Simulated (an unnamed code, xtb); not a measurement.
PBE-D3(BJ) against CCSD(T) for ammonium, multiplicity 1. Each level is taken at its own relaxed geometries (xtb for GFN-FF, GFN1-xTB, GFN2-xTB; the unnamed code for the rest; where no basis is named, def2-TZVP; correlated levels with the program's default frozen cores; DFT functionals carry a dispersion term only where D3 is named).

The structure compared is the lowest at CCSD(T) among those that both levels reach and that pass the checks made (modes over 15 cm⁻¹, clear bonding, no singlet with degenerate open orbitals and, where defined, T1 under 0.022 for singlets or 0.03 for open shells and <S²> within 0.1 of the pure value). Its geometry at PBE-D3(BJ):

```xyz
5

N      0.0000     0.0000     0.0000
H     -0.6900    -0.2950    -0.7086
H      0.0759     1.0293    -0.0014
H     -0.3053    -0.3212     0.9321
H      0.9193    -0.4131    -0.2222
```
Charge +1, spin multiplicity 1.

| quantity | GFN-FF | GFN1-xTB | GFN2-xTB | BLYP/6-31G* | HF | PBE-D3(BJ) | MP2 | CCSD(T) |
|---|---|---|---|---|---|---|---|---|
| mean N–H bond (Å) | 1.027 | 1.018 | 1.030 | 1.037 | 1.011 | 1.032 | 1.024 | … |
| highest mode (cm⁻¹) | - | 3450 | 3309 | 3383 | 3674 | 3400 | 3508 | … |
| harmonic zero-point energy (kcal/mol) | - | 29.85 | 28.55 | 30.45 | 32.98 | 30.26 | 31.25 | … |

### Question
Estimate the withheld CCSD(T) values from the levels shown.

### Answer

- mean N–H bond (Å), CCSD(T): 1.026
- highest mode (cm⁻¹), CCSD(T): 3477
- harmonic zero-point energy (kcal/mol), CCSD(T): 31.10

PBE-D3(BJ) − CCSD(T): mean N–H bond (Å) +0.006; highest mode (cm⁻¹) -77; harmonic zero-point energy (kcal/mol) -0.84.

A dash: that level gave no like point that passes the checks, or, for GFN-FF, its modes and saddle points are not compared.

The ab initio and DFT runs are restricted. Only some starts were tried; other isomers or loose complexes may lie lower. Modes are matched by rank, not by symmetry. 

CCSD(T) is a level with limits of its own, so these are differences from it and not errors. Differences are taken before rounding.
GFN-FF builds its bonding topology from the geometry at which each relaxation starts.
Bonds are judged by distance (1.2 times the sum of covalent radii, 1.32 for bridging hydrogen, 1.5 where pieces are held stiffly; atoms across a flat four-ring of two O, N, S or halogen bridges, and doubly bridged s-block atoms, are not joined).
